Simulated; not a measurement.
**Molecular dynamics of N**

Input:

```yaml
crystal:
  lattice:
    - [7.741753, 0.0, 0.0]
    - [0.0, 7.741753, 0.0]
    - [0.0, 0.0, 7.741753]
  atoms:
    - { symbol: "N", position: [0.20789858, 0.66229044, 1.0059547] }
    - { symbol: "N", position: [0.12571668, 0.66425546, 0.88666285] }
    - { symbol: "N", position: [0.22989035, 0.10382698, 0.59048636] }
    - { symbol: "N", position: [0.18187368, -0.02162252, 0.63351566] }
    - { symbol: "N", position: [0.70053416, 0.55768806, 1.09806478] }
    - { symbol: "N", position: [0.72101055, 0.58009774, 0.96034847] }
    - { symbol: "N", position: [0.9719222, 0.30002819, 0.70796945] }
    - { symbol: "N", position: [0.9346958, 0.43528615, 0.7072368] }
    - { symbol: "N", position: [0.37063572, 0.62177179, 0.56719907] }
    - { symbol: "N", position: [0.42839841, 0.70165957, 0.46298186] }
    - { symbol: "N", position: [0.81386298, 0.87389225, 0.56267605] }
    - { symbol: "N", position: [0.80027391, 0.81432533, 0.68894472] }
    - { symbol: "N", position: [0.95164716, 0.24039424, 0.16032801] }
    - { symbol: "N", position: [0.99554076, 0.11520709, 0.11362094] }
    - { symbol: "N", position: [0.58034703, 0.18411058, 0.42679301] }
    - { symbol: "N", position: [0.61967536, 0.30810966, 0.48325036] }
basis:
  ecutwfc: 420.0
kpoints:
  mp_grid: { grid: [1, 1, 1] }
hamiltonian:
  xc: lda
scf:
  occupations: { method: fermi_dirac, width: 0.05 }
  lower_state_search: "off"
  max_iter: 61
md:
  timestep: 10
  n_steps: 200
  ensemble: nvt_nose_hoover
  temperature: 300.0
  initial_velocities: maxwell_boltzmann
  seed: 861916
  nose_hoover: { tau: 100.0, chain_length: 3 }
```

Command:

```bash
$ dft run input.yaml --threads 1 --pin off --max-ram 3072MiB --backend cpu --events-out ev --progress --plain --runs-dir out
```

It goes on from the last frame of an earlier run, with new velocities.

Output, in part (warnings, step lines):

```
md step     0: t =     0.00 fs  T =   300.0 K  F+E_penalty+E_count = -5977.51026299 eV  E_kin = 0.581670 eV  conserved = -5976.92859299 eV  (10 SCF iters)
md step     1: t =    10.00 fs  T = 23684.0 K  F+E_penalty+E_count = -5971.54953668 eV  E_kin = 45.920862 eV  conserved = -5914.15229712 eV  (11 SCF iters)
md step     2: t =    20.00 fs  T =  7282.8 K  F+E_penalty+E_count = -4798.05445423 eV  E_kin = 14.120558 eV  conserved = 702970.33081911 eV  (29 SCF iters)
md step     3: t =    30.00 fs  T =  1898.3 K  F+E_penalty+E_count = -4993.46455160 eV  E_kin = 3.680678 eV  conserved = 1641428.55431692 eV  (25 SCF iters)
md step     4: t =    40.00 fs  T =  1392.2 K  F+E_penalty+E_count = -5912.68019856 eV  E_kin = 2.699247 eV  conserved = 1862578.20376408 eV  (37 SCF iters)
md step     5: t =    50.00 fs  T =  1320.3 K  F+E_penalty+E_count = -5595.50173453 eV  E_kin = 2.559901 eV  conserved = 1941055.38461139 eV  (21 SCF iters)
md step     6: t =    60.00 fs  T =  1232.8 K  F+E_penalty+E_count = -5922.92755650 eV  E_kin = 2.390279 eV  conserved = 2019791.16399215 eV  (37 SCF iters)
md step     7: t =    70.00 fs  T =   993.2 K  F+E_penalty+E_count = -5380.77269002 eV  E_kin = 1.925811 eV  conserved = 2236170.61286231 eV  (30 SCF iters)
[... lines left out ...]
Error: did not converge after 61 iterations: dr2 = 5.27e-8 (threshold 1.60e-8), under the density mixer `msr1`, which `scf.mixing.algorithm: auto` chose by the deck's other keys (type `scf.mixing.algorithm: msr1` to keep it); raise `scf.max_iter`, which need not help a stalled SCF, or adjust the …
```

The steps, from the saved trajectory:

```tsv
time (fs)	T (K)	potential energy less start (eV)	conserved less start (meV/atom)
0.0	300	0.000	0.00
30.0	1898	984.046	102962842.68
60.0	1233	54.583	126610505.79
90.0	1191	223.583	155462876.80
120.0	634	75.298	176841506.04
150.0	496	666.079	198564216.99
180.0	311	45.968	257724239.20
210.0	251	486.897	277462392.47
240.0	436	86.093	290821751.41
270.0	244	75.031	300343767.31
300.0	337	292.897	316660974.84
330.0	455	273.666	320417540.18
360.0	132	402.600	353467650.56
390.0	1086	67.603	359587231.52
420.0	640	169.067	363050292.38
450.0	106	543.294	404119954.36
480.0	128	70.687	424781199.42
510.0	174	243.096	430519424.14
540.0	144	48.555	439020513.19
570.0	66	718.319	461383184.13
600.0	1246	59.620	481099650.88
630.0	289	192.757	483285354.82
660.0	57	756.706	505472521.08
690.0	255	54.585	517144381.44
720.0	41	53.122	535203402.02
750.0	47	59.502	554698546.05
780.0	1422	49.353	565053175.50
810.0	249	189.936	583571214.05
840.0	3001	75.282	584638710.03
870.0	462	64.884	588376480.71
900.0	1267	116.837	590237915.15
```

No converged result was reached. The conserved energy changed by up to 5.9e+08 meV per atom, so the integration failed: the time step of 10 fs is too long for the fastest motions that this run met, and the later frames carry no physical meaning.

Mean squared displacements from the first frame to the last, about the centre of mass: N 53796.72 Å².

Last frame:

```xyz
16
Lattice="7.7418 0.0000 0.0000 0.0000 7.7418 0.0000 0.0000 0.0000 7.7418" Properties=species:S:1:pos:R:3
N -216.931 -107.099 26.450
N 310.608 -175.636 288.706
N 105.287 50.629 -29.464
N -237.027 -58.907 -232.667
N -174.193 81.279 20.480
N 182.923 94.883 27.451
N -30.751 -135.342 -85.827
N 17.097 143.261 2.909
N 150.860 -49.999 161.929
N 175.465 -12.530 -63.474
N -18.187 22.436 -113.966
N 63.172 -20.375 285.231
N 73.219 198.612 -33.417
N -230.368 58.661 -151.841
N -57.838 -110.941 8.516
N -38.754 76.355 -33.163
```

Time of the run: 7.7 min on 1 thread of Arm Neoverse V2 (shared host), peak memory 0.37 GiB.
